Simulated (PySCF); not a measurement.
Molecules (atom-mapped SMILES):
1. `[CH3:1][C:2]([CH3:3])([CH3:4])[Se:5][SiH3:6]`
2. `[CH2:1]1[CH2:2][S:3]1`
3. `[OH:1][c:2]1[cH:3][cH:4][s:5][cH:6]1`
4. `[CH3:1][C:2](=[O:3])[CH:4]=[C:5]=[S:6]`
5. `[CH2:1]=[CH:2][c:3]1[cH:4][cH:5][cH:6][c:7]([Cl:8])[cH:9]1`

Couplings at B3LYP/pcJ-1 (pcSseg-1 on atoms past Ar), PySCF 2.14.0 with density-fitted response routines, geometries PBE0-D3(BJ)/def2-SVP, gas phase, one conformer each, non-relativistic. The small spin–dipole term is missing from some H,H and C,H values.

Q: Order these C–H bonds by 1J(C,H), smallest first (hydrogens on one carbon that are equivalent are averaged).
A. molecule 1, H on C1
B. molecule 2, H on C1
C. molecule 5, H on C5
D. molecule 4, H on C4
E. molecule 3, H on C6

A: A (134 Hz, methyl carbon), C (169 Hz, aromatic CH), B (178 Hz, thiirane ring carbon), D (187 Hz, α carbon of a C=C–C=O unit), E (191 Hz, aromatic CH next to the ring sulfur).

One-bond C–H couplings grow with the s character of the carbon hybrid and with electronegative substituents on the carbon.

Run times: 5 timed runs behind this (inputs of 7 to 18 atoms) took 8.5 to 92 s of wall time each (median 16 s), on one thread of Arm Neoverse V1 or Arm Neoverse V2 (where recorded). Some hosts were shared with other jobs, which can slow a run.
